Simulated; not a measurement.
Values are calculated unless marked as measured or tabulated.
Ionisation ladder of hassium, from Hs to Hs5+. Each ion is in the ground configuration listed by NIST, and IE = E(next ion) - E(this ion). Level of theory: non-relativistic Kohn-Sham, r2SCAN, spin-polarised, spherical densities, point nucleus; open shells are filled with parallel spins first (spin-orbit coupling, left out, can overturn this in heavy ions); meta-GGA in the generalised Kohn-Sham scheme; relativity is left out, which matters for an element this heavy (a radial shooting solver on a logarithmic mesh with Libxc functionals).

species	configuration	IE, Delta-SCF (eV)	-e(HOMO) (eV)	HOMO	<r> HOMO (bohr)	IE, NIST (eV)	kind	error (eV)
Hs	[Rn] 5f14 6d6 7s2	11.017	4.264	7s down	3.86	7.6	semi-emp.	+3.417
Hs+	[Rn] 5f14 6d5 7s2	13.281	10.917	7s down	3.42	18.2	semi-emp.	-4.919
Hs2+	[Rn] 5f14 6d5 7s1	32.911	19.116	7s up	2.99	29.3	semi-emp.	+3.611
Hs3+	[Rn] 5f14 6d4 7s1	30.889	27.649	7s up	2.82	37.7	semi-emp.	-6.811
Hs4+	[Rn] 5f14 6d4	53.717	47.569	6d up	1.71	51.2	semi-emp.	+2.517
Hs5+	[Rn] 5f14 6d3	66.355	59.956	6d up	1.66	64.0	semi-emp.	+2.355

Reference values: NIST Atomic Spectra Database (exp. = measured, semi-emp. = semi-empirical, theory = theoretical value adopted there). The ionisation energy per charge of the ion left behind rises most, in proportion, at Hs2+ ([Rn] 5f14 6d5 7s1), from 6.640 to 10.970 eV. Against the entries that are not theoretical the mean signed error is +3.5 % and the largest +45.0 %. Relativity is left out here, which matters for elements this heavy. Open shells are spherical and high-spin; term and fine-structure splittings are not resolved. Where the value falls from one ion to the next, the NIST configurations are not the lowest of this model.

Time and hardware: 7 timed runs behind this took 0.23 to 3.6 s of wall time each (median 0.29 s), on one thread (processor not recorded).
